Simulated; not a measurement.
Consider the ligand exchange at the Si–C bond: `C[Si](C)(C)[CH2][In]([Cl])[Cl]` + `C=C[NH][GeH3]` → `C=C[N]([GeH3])[Si](C)(C)C` + `[CH3][In]([Cl])[Cl]`.

Calculated with an electronic-structure code (gas phase, PBE0-D4/def2-TZVP geometries, no zero-point term in ΔE). CCSD(T)/CBS is the MP2 limit (def2-TZVPP, def2-QZVPP) plus CCSD(T) − MP2 in def2-TZVPP, frozen cores. Functionals use def2-TZVPP. B3LYP here is the variant with VWN-RPA as its local correlation; programs differ in this. HSE06 is defined as in plane-wave codes. def2 core potentials past Kr. For Ge, In outer-core shells are correlated without core-valence functions, which leaves a few kJ/mol of doubt a bond. Scalar relativity is left out up to krypton. Each species was taken in one conformer, which may not be the lowest.

```json
{"level": "LDA (SPW92)", "ΔE (kcal/mol)": "-10.8", "difference from CCSD(T)/CBS": "0.2"}
{"level": "PBE-D4", "ΔE (kcal/mol)": "-9.7", "difference from CCSD(T)/CBS": "1.3"}
{"level": "revPBE-D4", "ΔE (kcal/mol)": "-10.7", "difference from CCSD(T)/CBS": "0.3"}
{"level": "r2SCAN-D4", "ΔE (kcal/mol)": "-10.7", "difference from CCSD(T)/CBS": "0.3"}
{"level": "B97M-V", "ΔE (kcal/mol)": "-11.4", "difference from CCSD(T)/CBS": "-0.4"}
{"level": "B3LYP-D4", "ΔE (kcal/mol)": "-11.6", "difference from CCSD(T)/CBS": "-0.6"}
{"level": "r2SCANh-D4", "ΔE (kcal/mol)": "-10.8", "difference from CCSD(T)/CBS": "0.2"}
{"level": "r2SCAN0-D4", "ΔE (kcal/mol)": "-10.9", "difference from CCSD(T)/CBS": "0.1"}
{"level": "HSE06-D4", "ΔE (kcal/mol)": "-10.0", "difference from CCSD(T)/CBS": "1.0"}
{"level": "BHLYP-D4", "ΔE (kcal/mol)": "-11.9", "difference from CCSD(T)/CBS": "-0.9"}
{"level": "CAM-B3LYP-D4", "ΔE (kcal/mol)": "-11.7", "difference from CCSD(T)/CBS": "-0.7"}
{"level": "ωB97X-V", "ΔE (kcal/mol)": "-11.0", "difference from CCSD(T)/CBS": "0.0"}
{"level": "ωB97M-V", "ΔE (kcal/mol)": "-11.3", "difference from CCSD(T)/CBS": "-0.3"}
{"level": "B2PLYP", "ΔE (kcal/mol)": "-10.9", "difference from CCSD(T)/CBS": "0.1"}
{"level": "PBE-QIDH", "ΔE (kcal/mol)": "-10.8", "difference from CCSD(T)/CBS": "0.2"}
{"level": "PBE", "ΔE (kcal/mol)": "-8.6", "difference from CCSD(T)/CBS": "2.4"}
{"level": "revPBE", "ΔE (kcal/mol)": "-7.5", "difference from CCSD(T)/CBS": "3.5"}
{"level": "BLYP", "ΔE (kcal/mol)": "-9.2", "difference from CCSD(T)/CBS": "1.8"}
{"level": "r2SCAN", "ΔE (kcal/mol)": "-10.3", "difference from CCSD(T)/CBS": "0.7"}
{"level": "PBE0", "ΔE (kcal/mol)": "-9.3", "difference from CCSD(T)/CBS": "1.7"}
{"level": "B3LYP", "ΔE (kcal/mol)": "-9.9", "difference from CCSD(T)/CBS": "1.1"}
{"level": "r2SCANh", "ΔE (kcal/mol)": "-10.5", "difference from CCSD(T)/CBS": "0.5"}
{"level": "r2SCAN0", "ΔE (kcal/mol)": "-10.6", "difference from CCSD(T)/CBS": "0.4"}
{"level": "HSE06", "ΔE (kcal/mol)": "-9.2", "difference from CCSD(T)/CBS": "1.8"}
{"level": "BHLYP", "ΔE (kcal/mol)": "-10.9", "difference from CCSD(T)/CBS": "0.1"}
{"level": "CAM-B3LYP", "ΔE (kcal/mol)": "-10.8", "difference from CCSD(T)/CBS": "0.2"}
{"level": "LC-ωPBE", "ΔE (kcal/mol)": "-9.9", "difference from CCSD(T)/CBS": "1.1"}
{"level": "RPA@PBE/def2-TZVPP", "ΔE (kcal/mol)": "-11.5", "difference from CCSD(T)/CBS": "-0.5"}
{"level": "HF/def2-SVP", "ΔE (kcal/mol)": "-9.2", "difference from CCSD(T)/CBS": "1.8"}
{"level": "MP2/def2-SVP", "ΔE (kcal/mol)": "-10.2", "difference from CCSD(T)/CBS": "0.8"}
{"level": "CCSD/def2-SVP", "ΔE (kcal/mol)": "-9.7", "difference from CCSD(T)/CBS": "1.3"}
{"level": "HF/def2-TZVPP", "ΔE (kcal/mol)": "-10.6", "difference from CCSD(T)/CBS": "0.4"}
{"level": "MP2/def2-TZVPP", "ΔE (kcal/mol)": "-11.9", "difference from CCSD(T)/CBS": "-0.9"}
{"level": "SCS-MP2/def2-TZVPP", "ΔE (kcal/mol)": "-11.7", "difference from CCSD(T)/CBS": "-0.7"}
{"level": "CCSD/def2-TZVPP", "ΔE (kcal/mol)": "-11.4", "difference from CCSD(T)/CBS": "-0.4"}
{"level": "HF/def2-QZVPP", "ΔE (kcal/mol)": "-10.6", "difference from CCSD(T)/CBS": "0.4"}
{"level": "MP2/def2-QZVPP", "ΔE (kcal/mol)": "-11.5", "difference from CCSD(T)/CBS": "-0.5"}
{"level": "HF/CBS(def2)", "ΔE (kcal/mol)": "-10.6", "difference from CCSD(T)/CBS": "0.4"}
{"level": "MP2/CBS(def2)", "ΔE (kcal/mol)": "-11.3", "difference from CCSD(T)/CBS": "-0.3"}
{"level": "CCSD/CBS(def2)", "ΔE (kcal/mol)": "-10.8", "difference from CCSD(T)/CBS": "0.2"}
{"level": "CCSD(T)/CBS", "ΔE (kcal/mol)": "-11.0", "difference from CCSD(T)/CBS": "0"}
```

Largest T1 diagnostic among the species: 0.012.

From BLYP to BHLYP (50 % exact exchange), in def2-TZVPP and without D4, ΔE moves by −1.7 kcal/mol. In def2-TZVPP, CCSD(T) changes the Hartree–Fock value by −1.1 kcal/mol (the triples alone add −0.2 kcal/mol) and MP2 changes it by −1.4 kcal/mol.

CCSD(T)/CBS has its own doubt, a few kJ/mol and more with outer-core shells, so smaller differences from it don't rank the levels.

Wall-clock times of runs on species here (7 to 23 atoms): revPBE-D4/def2-TZVPP single point (4 runs), 1.8 to 3.8 s each on 4 threads, plus one NVIDIA H100 GPU for 2 of the runs; CAM-B3LYP-D4/def2-TZVPP single point (4 runs), 3.1 to 8 s each on 4 threads, plus one NVIDIA H100 GPU for 2 of the runs; r2SCAN0-D4/def2-TZVPP single point (4 runs), 4.1 to 7.5 s each on 4 threads, plus one NVIDIA H100 GPU for 2 of the runs; B3LYP-D4/def2-TZVPP single point (4 runs), 4 to 23 s each on 4 threads, plus one NVIDIA H100 GPU for 2 of the runs; MP2/def2-QZVPP single point (4 runs), 9.5 to 22 s each on 4 threads, plus one NVIDIA H100 GPU for 2 of the runs; PBE0-D4/def2-TZVP vibrational analysis (2 runs), 1.7 to 2.2 min each on 4 threads. They ran on AMD EPYC 7R13 or Arm Neoverse V1. The hosts and some GPUs were shared with other jobs. The program was a development build.
